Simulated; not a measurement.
Polarisability of the lawrencium ion Lr3+, [Rn] 5f14, at imaginary frequency. Method: scalar-relativistic Kohn-Sham, LDA (Slater exchange, VWN5 correlation), spin-unpolarised, spherical densities, finite nucleus; Fermi nuclear charge, rms radius 5.95 fm (estimated from 0.836 A^(1/3) + 0.57 fm); computed with a radial shooting solver on a logarithmic mesh with Libxc functionals. Response by self-consistent Sternheimer equations with the Hartree and adiabatic LDA kernel, the relativistic mass of each level held fixed and spin-orbit coupling left out.

w (hartree)  alpha1(iw) (bohr^3)  alpha2(iw) (bohr^5)
0.00266                    5.956                11.46
0.0143                     5.955                11.46
0.0360                     5.949                11.46
0.0697                     5.931                11.44
0.118                      5.886                11.40
0.186                      5.790                11.31
0.280                      5.607                11.12
0.413                      5.292                10.77
0.605                      4.803                10.13
0.892                      4.108                9.058
1.35                       3.207                7.429
2.12                       2.189                5.271
3.59                       1.233                2.970
6.94                      0.5088                1.171
17.5                      0.1177               0.2462

Static values: alpha1 = 5.956 bohr^3 (0.8826 angstrom^3; uncoupled 13.11), alpha2 = 11.46 bohr^5, alpha3 = 86.85 bohr^7. C6 = 40.82, C8 = 441.7, triple-dipole C9 = 165.9 atomic units. One-pole (London) frequency 4 C6 / (3 alpha1^2) = 1.534 hartree, against 1.391 for minus the highest occupied eigenvalue.

Run time: the run behind this took 1.4 s of wall time on one thread (processor not recorded).
